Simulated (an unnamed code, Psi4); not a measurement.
The unnamed-code input:
Unnamed-code input:
```yaml
crystal:
  periodic: [false, false, false]
  atoms:
    - {symbol: Sb, position_ang: [0.23764680, -0.09261147, 0.77843802]}
    - {symbol: N, position_ang: [-0.52305611, 1.56822298, -0.16899013]}
    - {symbol: C, position_ang: [-0.73621053, 1.60312201, -1.58608888]}
    - {symbol: C, position_ang: [-0.18680246, 2.84829050, 0.38618458]}
    - {symbol: H, position_ang: [-1.57698239, 2.26545250, -1.81429636]}
    - {symbol: H, position_ang: [0.14248226, 1.97216852, -2.13270682]}
    - {symbol: H, position_ang: [-0.97408735, 0.59766838, -1.92268459]}
    - {symbol: H, position_ang: [0.72834947, 3.26937282, -0.05140883]}
    - {symbol: H, position_ang: [-1.00165608, 3.55544295, 0.20457249]}
    - {symbol: H, position_ang: [-0.04366713, 2.75342243, 1.46142684]}
    - {symbol: N, position_ang: [-0.20021421, -1.32754175, -0.84810534]}
    - {symbol: C, position_ang: [-0.78307819, -2.59928286, -0.49728625]}
    - {symbol: C, position_ang: [0.87981648, -1.50517900, -1.79027345]}
    - {symbol: H, position_ang: [-1.21864367, -3.05064239, -1.39312358]}
    - {symbol: H, position_ang: [-0.05339321, -3.31042188, -0.08556942]}
    - {symbol: H, position_ang: [-1.57529242, -2.44540605, 0.23285111]}
    - {symbol: H, position_ang: [1.65872818, -2.18868820, -1.42397002]}
    - {symbol: H, position_ang: [0.48088329, -1.92113436, -2.72027085]}
    - {symbol: H, position_ang: [1.33383221, -0.54052244, -2.01070625]}
basis:
  gaussian:
    orbitals: STO-3G
hamiltonian:
  xc: b3lyp5
magnetization: {spin_polarized: true, initial_magnetization: 1}
accuracy: high
```

Question: Write the same job for Psi4.

Answer: One answer among several that fit: 
```
memory 2 GB

molecule {
0 2
Sb    0.23764680   -0.09261147    0.77843802
N    -0.52305611    1.56822298   -0.16899013
C    -0.73621053    1.60312201   -1.58608888
C    -0.18680246    2.84829050    0.38618458
H    -1.57698239    2.26545250   -1.81429636
H     0.14248226    1.97216852   -2.13270682
H    -0.97408735    0.59766838   -1.92268459
H     0.72834947    3.26937282   -0.05140883
H    -1.00165608    3.55544295    0.20457249
H    -0.04366713    2.75342243    1.46142684
N    -0.20021421   -1.32754175   -0.84810534
C    -0.78307819   -2.59928286   -0.49728625
C     0.87981648   -1.50517900   -1.79027345
H    -1.21864367   -3.05064239   -1.39312358
H    -0.05339321   -3.31042188   -0.08556942
H    -1.57529242   -2.44540605    0.23285111
H     1.65872818   -2.18868820   -1.42397002
H     0.48088329   -1.92113436   -2.72027085
H     1.33383221   -0.54052244   -2.01070625
}

set {
  basis sto-3g
  reference uks
  scf_type pk
  puream true
  d_convergence 1e-8
  dft_radial_points 99
  dft_spherical_points 590
}

energy('b3lyp5')
print_variables()
```

Both were run: the unnamed code gave -6518.835693 Eh and Psi4 -6518.835662 Eh, 0.030 mEh apart.
